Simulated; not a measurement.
Cd I, configuration [Kr] 4d10 5s2.

Calculated with a radial shooting solver on a logarithmic mesh with Libxc functionals: scalar-relativistic Kohn-Sham, XLYP, spin-polarised, spherical densities, finite nucleus; Fermi nuclear charge, rms radius 4.6087 fm.

Energy parts (hartree):
part                        energy
total                  -5595.64613
kinetic                 5822.71781
electron-nucleus      -13527.86352
Hartree                 2264.91162
exchange-correlation    -155.41204

Orbitals (lengths in bohr, moments of r in powers of bohr; <r^-3> diverges for s and p1/2):
| orbital | occ. | eigenvalue (hartree) | <r^-3> |
|---|---|---|---|
| 1s | 2 | -975.0045 | - |
| 2s | 2 | -144.7506 | - |
| 2p | 6 | -129.8967 | 4070 |
| 3s | 2 | -26.96728 | - |
| 3p | 6 | -22.09512 | 736.0 |
| 3d | 10 | -14.46602 | 100.9 |
| 4s | 2 | -3.88754 | - |
| 4p | 6 | -2.45561 | 125.4 |
| 4d | 10 | -0.42617 | 10.26 |
| 5s | 2 | -0.20850 | - |
| 5p | 0 | -0.04581 | 3.553 |

The highest occupied level is 5s at -5.674 eV. The electron density at the nucleus is 1.638e+05 e/bohr^3 (large components only). Summed over all electrons, <r^2> = 50.85 bohr^2, which gives a Langevin (diamagnetic) susceptibility term of -40.3 x 10^-6 cm^3/mol.

Run on one thread of a shared host, so times are rough (Arm Neoverse N1): 0.36 s of CPU time, 0.36 s wall, 17 iterations on 2440 mesh points.
